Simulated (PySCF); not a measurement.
One ligand changed at a time: L-Ag-X. Gas-phase values, no solvent. One relaxed conformer stands for each flexible species; it need not be the lowest. Multiplicities are imposed; where one is given, others were not computed.

Computed with PBE-D3(BJ)/def2-TZVP // r2SCAN-D4/def2-SVP in PySCF 2.14.0. 

```tsv
species	coordination number	charge on the central atom (Mulliken) (e)	HOMO (eV)	LUMO (eV)
L = CO, X = H ([Ag(CO)(H)])	2	-0.06	(withheld)	-3.37
L = CO, X = OH ([Ag(CO)(OH)])	(withheld)	(withheld)	-5.80	-3.20
L = CO, X = CN ([Ag(CO)(CN)])	2	0.10	(withheld)	-4.05
L = NH3, X = Cl ([Ag(NH3)(Cl)])	2	0.24	-5.47	-1.92
L = NH3, X = OH ([Ag(NH3)(OH)])	2	0.21	-4.46	-1.58
L = CNH, X = H ([Ag(CNH)(H)])	(withheld)	-0.15	-5.23	-2.33
L = CNH, X = OH ([Ag(CNH)(OH)])	(withheld)	(withheld)	-5.08	(withheld)
L = C2H4, X = H ([Ag(C2H4)(H)])	3	-0.09	-5.39	-2.56
```

Problem. Complete the blanks.

Solution. 
- L = CO, X = H ([Ag(CO)(H)]), HOMO (eV): -5.89
- L = CO, X = OH ([Ag(CO)(OH)]), coordination number: 2
- L = CO, X = OH ([Ag(CO)(OH)]), charge on the central atom (Mulliken) (e): 0.25
- L = CO, X = CN ([Ag(CO)(CN)]), HOMO (eV): -7.11
- L = CNH, X = H ([Ag(CNH)(H)]), coordination number: 2
- L = CNH, X = OH ([Ag(CNH)(OH)]), coordination number: 2
- L = CNH, X = OH ([Ag(CNH)(OH)]), charge on the central atom (Mulliken) (e): 0.17
- L = CNH, X = OH ([Ag(CNH)(OH)]), LUMO (eV): -2.24
